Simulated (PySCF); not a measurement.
Isomers of C3H12Si2.

All values: CAM-B3LYP/def2-SVPD (PySCF) at PBE0-D3(BJ)/def2-SVP geometries, gas phase, one conformer each. Core orbitals are frozen in the response; Δα² is half the sum of the squared differences of the principal polarisabilities.

Problem. Rank by polarisability anisotropy Δα, lowest first.
A. `[CH3:1][CH2:2][CH2:3][SiH2:4][SiH3:5]` with C1–C2–C3–Si4 180°, C2–C3–Si4–Si5 62°
B. `[CH3:1][CH:2]([CH3:3])[SiH2:4][SiH3:5]` with C1–C2–Si4–Si5 -67°
C. Si(SiH3)Me3, `C[Si](C)(C)[SiH3]`
D. `[CH3:1][SiH2:2][CH2:3][CH2:4][SiH3:5]` with C1–Si2–C3–C4 180°, Si2–C3–C4–Si5 180°
E. `[CH3:1][C@H:2]([SiH3:3])[CH2:4][SiH3:5]` with C1–C2–C4–Si5 -61°

Solution. C (1.89 Å³), B (2.41 Å³), A (3.55 Å³), E (3.97 Å³), D (4.72 Å³).

Problem. Rank by HOMO–LUMO gap, highest first.
A. `C[Si](C)(C)[SiH3]` (Si(SiH3)Me3)
B. `[CH3:1][CH:2]([CH3:3])[SiH2:4][SiH3:5]` with C1–C2–Si4–Si5 -67°
C. `[CH3:1][CH2:2][CH2:3][SiH2:4][SiH3:5]` with C1–C2–C3–Si4 180°, C2–C3–Si4–Si5 62°

Solution. C (10.28 eV), B (10.15 eV), A (9.85 eV).

All values together:

```csv
SMILES,μ (D),HOMO (eV),LUMO (eV),α (Å³),Δα (Å³),ΔSCF removal energy (eV)
CCC[SiH2][SiH3],0.97,-9.24,1.04,14.44,3.55,9.97
C[Si](C)(C)[SiH3],1.21,-8.82,1.03,14.22,1.89,–
CC(C)[SiH2][SiH3],1.01,-9.12,1.03,14.31,2.41,9.79
C[C@H]([SiH3])C[SiH3],0.17,-9.10,0.99,13.98,3.97,–
C[SiH2]CC[SiH3],0.79,-9.15,1.06,14.02,4.72,9.80
```

Conformers: `[CH3:1][CH2:2][CH2:3][SiH2:4][SiH3:5]` with C1–C2–C3–Si4 180°, C2–C3–Si4–Si5 62°; `[CH3:1][CH:2]([CH3:3])[SiH2:4][SiH3:5]` with C1–C2–Si4–Si5 -67°; `[CH3:1][C@H:2]([SiH3:3])[CH2:4][SiH3:5]` with C1–C2–C4–Si5 -61°; `[CH3:1][SiH2:2][CH2:3][CH2:4][SiH3:5]` with C1–Si2–C3–C4 180°, Si2–C3–C4–Si5 180°.

A dash marks a removal energy that wasn't run or isn't settled.

Cost: 5 timed runs behind this (TDDFT CAM-B3LYP/def2-SVPD; inputs of 17 atoms) took 63 s to 2.1 min of wall time each (median 1.7 min), on one thread of various Arm Neoverse and Intel Xeon processors (where recorded). Some hosts were shared with other jobs, which can slow a run.
